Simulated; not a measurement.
Charge is removed step by step from the 6p down level of the einsteinium ion Es2+, starting from [Hg] 5f11 6p(up 3, down 3). All-electron calculation, scalar-relativistic Kohn-Sham, PBE, spin-polarised, spherical densities, finite nucleus; open shells are filled with parallel spins first (spin-orbit coupling, left out, can overturn this in heavy ions); Fermi nuclear charge, rms radius 5.85 fm (estimated from 0.836 A^(1/3) + 0.57 fm). Program: a radial shooting solver on a logarithmic mesh with Libxc functionals.

removed (e)  E - E(0) (eV)  eigenvalue (eV)  E minus straight line (eV)
0                    0.000          -38.462                       0.000
0.25                 9.965          -41.391                      -1.116
0.5                 20.668          -44.363                      -1.494
0.75                32.118          -47.373                      -1.125
1                   44.325          -50.417                       0.000

Removing the whole electron costs 44.325 eV by Delta-SCF, against 38.462 eV from minus the eigenvalue at the starting occupation. Slater's transition state (half an electron removed) gives 44.363 eV. Integrating minus the eigenvalue over the occupation (Janak's theorem) gives 44.389 eV. In this scalar-relativistic scheme the density is built from large components alone, so the theorem holds only approximately. The mean slope of the eigenvalue, de/dn, is 12.0 eV per electron.

Timing: 5 timed runs behind this took 0.44 to 0.48 s of wall time each (median 0.46 s), on one thread (processor not recorded).
